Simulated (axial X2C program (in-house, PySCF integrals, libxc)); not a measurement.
# Working with the constants of AtBr

A bond curve at the CCSD(T) level, 2c, was computed with an axial X2C code built on PySCF integrals (basis At dyall-cv3z [12s14p10d5f1g], Br dyall-cv3z [8s9p6d4f1g] (cores contracted in-house)) for the state Ω = 0 (closed shell). Its fit gives Re = 2.6462 Å, ωe = 209.3 cm⁻¹, ωexe = 0.589 cm⁻¹ and αe = 1.400e-04 cm⁻¹; the masses are 209.9871 and 78.9183 u. Two-component means X2C with spin–orbit coupling and atomic mean-field Coulomb and Gaunt terms.

Correlated methods: 14 electrons correlated (number of frozen shells: At 5 s, 4 p, 3 d, 1 f; Br 3 s, 2 p, 1 d), 246 virtual spin orbitals or spinors in MP2, 90 natural virtuals in coupled cluster.

Problem. Find the reduced mass, Be and the force constant.

Solution. From the CCSD(T) values: μ = 57.3607 u. Be = 16.8576/(μ Re²) = 0.04197 cm⁻¹. k = 5.8918×10⁻⁷ μ ωe² = 1.48 mdyn/Å.

Problem. Estimate the centrifugal constant by the Kratzer relation.

Solution. D = 4Be³/ωe² = 6.75e-09 cm⁻¹.

Problem. Give B0, the J = 1←0 line in GHz and the most populated J at 300 K (kT = 208.5 cm⁻¹).

Solution. B0 = Be − αe/2 = 0.0419 cm⁻¹; 2B0 = 2.512 GHz; J(max) ≈ √(kT/2B0) − 1/2 = 49.4, so J = 49.

Problem. Where do the fundamental and the first overtone lie?

Solution. ν(1←0) = ωe − 2ωexe = 208.1 cm⁻¹; ν(2←0) = 2ωe − 6ωexe = 415.1 cm⁻¹.

Problem. A Morse curve ties αe to the other constants (Pekeris). How well does that hold?

Solution. αe(Morse) = 6Be²/ωe × (√(ωexe/Be) − 1) = 1.387e-04 cm⁻¹; the CCSD(T) curve gives 1.400e-04 cm⁻¹, a ratio of 0.99.

Occupations by symmetry block were frozen at the best pattern of an incomplete PBE0 search. CCSD and (T) use frozen natural virtuals with an MP2 correction for the truncation; (T) itself is uncorrected, so its De runs slightly low. With the outer-core shells frozen, correlated bond lengths of heavy atoms tend to come out a few hundredths of an ångström too long.

Cost: the calculation behind this (2 atoms in its input) took 48 s of wall time on one thread of Arm Neoverse V1. The host was shared with other jobs, which can slow a run.
